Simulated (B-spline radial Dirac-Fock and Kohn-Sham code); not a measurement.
## Compton profile of Po²⁴⁺

System: Po²⁴⁺, 1s2 2s2 2p6 3s2 3p6 3d10 4s2 4p6 4d10 4f14.

Level of theory: the impulse approximation on relativistic Hartree-Fock (Dirac-Fock) wave functions, averaged over the configuration; a B-spline atomic structure program. pz is in atomic units of momentum; subshell profiles are per electron, for a selection of subshells; open shells are spread over both j values by their weights.

```csv
pz,J total,J 2p1/2,J 3p3/2,J 4f7/2
0,3.073,0.0147,0.0425,0.0547
0.5,3.066,0.0147,0.0425,0.0547
0.6,3.063,0.0147,0.0425,0.0547
0.8,3.055,0.0147,0.0425,0.0547
1,3.044,0.0147,0.0425,0.0547
1.2,3.031,0.0147,0.0424,0.0547
1.4,3.016,0.0147,0.0424,0.0547
1.6,2.997,0.0147,0.0424,0.0547
1.8,2.977,0.0147,0.0424,0.0547
2,2.953,0.0147,0.0424,0.0547
2.5,2.881,0.0147,0.0422,0.0546
3,2.790,0.0147,0.0420,0.0544
4,2.548,0.0147,0.0411,0.0530
5,2.244,0.0147,0.0394,0.0496
7,1.602,0.0146,0.0338,0.0371
10,0.9390,0.0144,0.0220,0.0181
15,0.4633,0.0134,0.00680,0.00416
20,0.2607,0.0117,0.00223,0.000927
30,0.1022,0.00749,0.00172,5.88e-05
40,0.04826,0.00415,0.00107,5.56e-06
60,0.01561,0.00114,0.000233,< 1e-6
100,0.003452,0.000125,1.42e-05,< 1e-6
```

J(0) = 3.073. The 4f7/2 subshell gives the largest part, 14 %.

Mean momentum ⟨p⟩ by subshell (a.u.): 1s1/2 94.3, 2s1/2 33.7, 2p1/2 44.0, 2p3/2 37.2, 3s1/2 16.9, 3p1/2 20.1, 3p3/2 18.1, 3d3/2 21.8, 3d5/2 21.1, 4s1/2 8.91, 4p1/2 10.0, 4p3/2 9.23, 4d3/2 10.4, 4d5/2 10.1, 4f5/2 10.9, 4f7/2 10.8.

Values without a named source are computed, but for edge energies of neutral atoms, which are taken from tables.
